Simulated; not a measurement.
Valence configurations of neutral livermorium (all share [Rn] 7s2). Method: scalar-relativistic Kohn-Sham, BLYP, spin-unpolarised, spherical densities, point nucleus; computed with a radial shooting solver on a logarithmic mesh with Libxc functionals. Order these by energy: 5f14 6d10 7p4; 5f14 6d9 7p5; 5f13 6d10 7p5; 5f14 6d8 7p6; 5f13 6d9 7p6.

Answer. From the lowest, in eV above it: 5f14 6d10 7p4 0.000; 5f14 6d9 7p5 22.251; 5f14 6d8 7p6 46.965; 5f13 6d10 7p5 125.86; 5f13 6d9 7p6 151.98. A standard periodic table (an extrapolation for this element) lists [Rn] 5f14 6d10 7s2 7p4 as the ground configuration; this level of theory agrees among the configurations tried. The energies are those of spherical spin-averaged densities, not of single terms.

Cost: 5 timed runs behind this took 0.23 to 0.24 s of wall time each (median 0.23 s), on one thread (processor not recorded).
